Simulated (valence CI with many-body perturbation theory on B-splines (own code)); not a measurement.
## Og105+ in brief

Method: configuration interaction combined with many-body perturbation theory (CI+MBPT): three valence electrons over a frozen Dirac-Fock core [Ne], a basis of 11 s, 11 p, 10 d, 8 f, 5 g, 2 h functions for each j, with the one-electron correlation potential Σ1, the two-electron term Σ2, the three-electron term Σ3, Breit, model QED; selected CI, second order for the rest, scaled by the run's own slope (own B-spline code, finite nucleus).

No measured spectrum was set against this ion. As an estimate, large intervals hold to a few tenths of a per cent, small ones and those within an open d or f shell to about a per cent. The start configuration was taken from a lighter ion of the sequence.

Levels are named by their leading jj configuration (3d3/2^4 stands for four electrons in 3d with j = 3/2), which in mixed levels can hold well under half, so a name can repeat and another be missing.

Rates and lifetimes use the calculated energies. Strong lines usually hold to 10 to 20 %, long lifetimes can be off by a factor of two.

Q: What is the ground level?

A: (3s^2 3p1/2) J=1/2, composition 100 % 3s2 3p 2P°, g = 0.604.

Q: What is the ionisation energy?

A: 22809 eV.

Q: Among levels below 1108.3 Ry, which E1 lines absorb most strongly from the ground level?

A: to (3s^2 3d3/2) J=3/2 at 0.2719 nm, f = 1.13; to (3s 3p1/2 3p3/2) J=1/2 at 0.2770 nm, f = 0.440; to (3s 3p1/2 3p3/2) J=3/2 at 0.2784 nm, f = 0.226.

Q: Where does the other parity begin?

A: At (3s 3p1/2^2) J=1/2, 23.8 Ry.

Q: How well does LS coupling describe the low levels?

A: Among the lowest 20 levels the leading LS term, summed over configurations, holds 59 % on average. For single configurations the figures are 57 % in LS and 94 % in jj coupling. Terms mix most in the J = 3/2 level at 351.9 Ry, where the leading one holds 35 %.

Run time: a run of the calculation behind this took 80 s (wall time) on one thread of Arm Neoverse V1. The host was shared with other jobs.
